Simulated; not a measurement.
Values are calculated unless marked as measured or tabulated.
The magnesium ion Mg+, configuration [Ne] 3s1 (the NIST ground configuration).

Level of theory: scalar-relativistic Kohn-Sham, AM05, spin-polarised, spherical densities, finite nucleus; open shells are filled with parallel spins first; Fermi nuclear charge, rms radius 3.057 fm (a radial shooting solver on a logarithmic mesh with Libxc functionals).

Energy parts (hartree):
total: -199.28150
kinetic: 199.35022
electron-nucleus: -475.28267
Hartree: 92.06718
exchange-correlation: -15.41622

Orbitals (lengths in bohr, moments of r in powers of bohr; r(max) is where P^2 peaks; r(90%) holds 90 % of the orbital's charge):
[
 {"orbital": "1s up", "occ.": "1", "eigenvalue (hartree)": "-46.42064", "<r^2>": "0.02312", "<r^4>": "0.001390", "r(90%)": "0.234", "r(max)": "0.08531"},
 {"orbital": "1s down", "occ.": "1", "eigenvalue (hartree)": "-46.41752", "<r^2>": "0.02313", "<r^4>": "0.001390", "r(90%)": "0.234", "r(max)": "0.08532"},
 {"orbital": "2s up", "occ.": "1", "eigenvalue (hartree)": "-3.25014", "<r^2>": "0.5881", "<r^4>": "0.6631", "r(90%)": "1.11", "r(max)": "0.5482"},
 {"orbital": "2s down", "occ.": "1", "eigenvalue (hartree)": "-3.24608", "<r^2>": "0.5865", "<r^4>": "0.6565", "r(90%)": "1.11", "r(max)": "0.5483"},
 {"orbital": "2p up", "occ.": "3", "eigenvalue (hartree)": "-2.04154", "<r^2>": "0.6101", "<r^4>": "0.8868", "r(90%)": "1.18", "r(max)": "0.4785"},
 {"orbital": "2p down", "occ.": "3", "eigenvalue (hartree)": "-2.03671", "<r^2>": "0.6050", "<r^4>": "0.8627", "r(90%)": "1.17", "r(max)": "0.4785"},
 {"orbital": "3s up", "occ.": "1", "eigenvalue (hartree)": "-0.43649", "<r^2>": "8.799", "<r^4>": "125.5", "r(90%)": "4.15", "r(max)": "2.365"},
 {"orbital": "3p up", "occ.": "0", "eigenvalue (hartree)": "-0.27438", "<r^2>": "13.34", "<r^4>": "298.1", "r(90%)": "5.16", "r(max)": "2.857"}
]

The highest occupied level is 3s up at -11.878 eV. The spin density at the nucleus is 2.338 e/bohr^3 (1s 0.040, 2s -0.017, 3s 2.315). The electron density at the nucleus is 1152 e/bohr^3 (large components only). The density falls to 0.001 e/bohr^3 at r = 3.80 bohr.

Run on one thread of a shared host, so times are rough (Arm Neoverse N1): 0.16 s of CPU time, 0.16 s wall, 15 iterations on 2259 mesh points.
